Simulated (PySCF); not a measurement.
One of the candidates below gave these computed data.

All candidates are C6H12Se.

* Rotational structure: rotational constants A, B, C: 2.829, 0.911, 0.735 GHz [PBE0-D3(BJ)/def2-SVP]
* NMR, other nuclei: isotropic shieldings of nuclei other than C and H, by class: 1641 (1 Se) ppm [GIAO B3LYP/pcSseg-1]
* Couplings: largest of the computed one-bond spin–spin couplings (means over like bonds): 13C–1H +186.1, 13C–1H +173.9, 13C–1H +166.5, 13C–1H +164.5, 13C–1H +131.9 (×3), 13C–1H +131.5, 13C–1H +130.8, 13C–1H +129.6 Hz [B3LYP/pcJ-1 (pcSseg-1 on Se), spin–dipole term left out]
* UV, strongest line: among the 10 lowest singlet transitions: S6 at 6.84 eV (181 nm, f = 0.041) [TDDFT B3LYP/def2-SVPD]
* UV, first state: lowest singlet excitation: 4.83 eV (257 nm, f = 0.004) [TDDFT B3LYP/def2-SVPD]
* XPS: C1s 290.4, C1s 290.5, C1s 290.5, C1s 290.5, C1s 290.6, C1s 290.8 eV [ΔSCF SCAN, pcX-2 on the ionised atom, pcseg-1 elsewhere, spin-free X2C]
* Triplet: lowest triplet excitation (Tamm–Dancoff): 4.41 eV [TDA B3LYP/def2-SVPD]
* 13C NMR: chemical shifts (computed TMS as zero) by class: 39.7 (1 C), 27.3 (1 C), 22.4 (1 C), 19.4 (1 C), 18.4 (1 C), 15.8 (1 C) ppm [GIAO B3LYP/pcSseg-1]
* 1H NMR: chemical shifts (computed TMS as zero) by class: 2.35 (1 H), 2.16 (1 H), 1.51 (1 H), 1.40 (1 H), 1.38 (1 H), 1.11 (3 H), 0.59 (1 H), 0.54 (1 H), 0.41 (1 H), 0.27 (1 H) ppm [GIAO B3LYP/pcSseg-1]

The electronic properties come from PySCF, for the isolated species, density fitting. Levels stand in brackets. Isolated species at its PBE0-D3(BJ)/def2-SVP geometry (one conformer only). Relativistic effects, spin–orbit coupling among them, are left out (core-ionisation runs apart) although an element past zinc is present. NMR classes are plain means over equivalent atoms (diastereotopic ones count apart unless rotation or inversion swaps them), as if these changed places fast.

Question: Which candidate is it?
A. `CC(C)[C@@H]1CC[Se]1`
B. `CCC[C@@H]1C[C@H]1[SeH]`
C. `CCC[C@@H]1C[C@@H]1[SeH]`

Answer: B. It is `CCC[C@@H]1C[C@H]1[SeH]`. Numbering: `[CH3:1][CH2:2][CH2:3][C@@H:4]1[CH2:5][C@H:6]1[SeH:7]`. 6 carbons fall into 6 classes; from least to most shielded: chain CH2 carbon [C3] (39.7 ppm), chain CH2 carbon [C2] (27.3 ppm), three-membered-ring carbon [C4] (22.4 ppm), ring sp3 carbon bound to selenium [C6] (19.4 ppm), three-membered-ring carbon [C5] (18.4 ppm), methyl carbon [C1] (15.8 ppm). Hydrogen classes from least to most shielded: 1 H on a selenium bonded to C and H, Se7 (2.35 ppm), 1 H on a chain CH2 carbon, C3 (2.16 ppm), 1 H on a chain CH2 carbon, C2 (1.51 ppm), 1 H on an sp3 carbon bound to selenium, C6 (1.40 ppm), 1 H on a chain CH2 carbon, C2 (1.38 ppm), 3 H on a methyl carbon, C1 (1.11 ppm, a mean of values up to 0.9 ppm apart in this geometry), 1 H on a three-membered-ring carbon, C5 (0.59 ppm), 1 H on a three-membered-ring carbon, C5 (0.54 ppm), 1 H on a three-membered-ring carbon, C4 (0.41 ppm), 1 H on a chain CH2 carbon, C3 (0.27 ppm). The other shieldings belong to: 1641 ppm, selenium bonded to C and H [Se7]. The couplings run between: +186.1 Hz, sp3 carbon bound to selenium [C6] and its hydrogen; +173.9 Hz, three-membered-ring carbon [C5] and its hydrogen; +166.5 Hz, three-membered-ring carbon [C5] and its hydrogen; +164.5 Hz, three-membered-ring carbon [C4] and its hydrogen; +131.9 Hz, methyl carbon [C1] and its hydrogen (with 2 like pairs); +131.5 Hz, chain CH2 carbon [C3] and its hydrogen; +130.8 Hz, chain CH2 carbon [C2] and its hydrogen; +129.6 Hz, chain CH2 carbon [C3] and its hydrogen. The core levels belong to: C1s 290.4 eV, methyl carbon [C1]; C1s 290.5 eV, chain CH2 carbon [C2]; C1s 290.5 eV, three-membered-ring carbon [C5]; C1s 290.5 eV, chain CH2 carbon [C3]; C1s 290.6 eV, three-membered-ring carbon [C4]; C1s 290.8 eV, sp3 carbon bound to selenium [C6]. No core level of Se was computed. The optimised geometry has point group C1 and is an asymmetric top. NMR values of atoms bound to Se lack the spin–orbit term that these neighbours bring.

The others, at the same levels:
- `CC(C)[C@@H]1CC[Se]1` fails: its computed lowest singlet excitation is 3.83 eV (324 nm, f = 0.000) (against 4.83 eV), rotational constant A is 3.016 GHz (against 2.829 GHz) and smallest rotational constant is 0.916 GHz (against 0.735 GHz).
- `CCC[C@@H]1C[C@@H]1[SeH]` fails: its computed 1H shifts are 2.02 (1 H), 1.94 (1 H), 1.54 (1 H), 1.38 (1 H), 1.35 (1 H), 1.19 (1 H), 1.02 (3 H), 0.87 (1 H), 0.65 (1 H), 0.06 (1 H) ppm and rotational constant A is 2.441 GHz (against 2.829 GHz).

Each candidate is one conformer, not necessarily the lowest. The conformers computed, where there is a choice (atom-mapped SMILES and torsion angles):
- `[CH3:1][CH2:2][CH2:3][C@@H:4]1[CH2:5][C@H:6]1[SeH:7]`: C1–C2–C3–C4 -63°, C2–C3–C4–C5 160°, H–Se7–C6–C5 -77°
- `[CH3:1][CH:2]([CH3:3])[C@@H:4]1[CH2:5][CH2:6][Se:7]1`: C1–C2–C4–C5 169°
- `[CH3:1][CH2:2][CH2:3][C@@H:4]1[CH2:5][C@@H:6]1[SeH:7]`: C1–C2–C3–C4 180°, C2–C3–C4–C5 158°, H–Se7–C6–C5 -149°

Time and hardware: 9 timed runs behind this (inputs of 19 atoms) took 32 s to 2.1 min of wall time each (median 69 s), on one thread of Intel Xeon 6975P-C (where recorded). Among them: B3LYP/pcSseg-1 NMR shielding (2 runs), 32 s each; PBE0-D3(BJ)/def2-SVP geometry optimisation (3 runs), 42 s to 1.9 min each; TDDFT B3LYP/def2-SVPD (2 runs), 47 s to 1.9 min each. This isn't a like-for-like benchmark. Some hosts were shared with other jobs, which can slow a run.
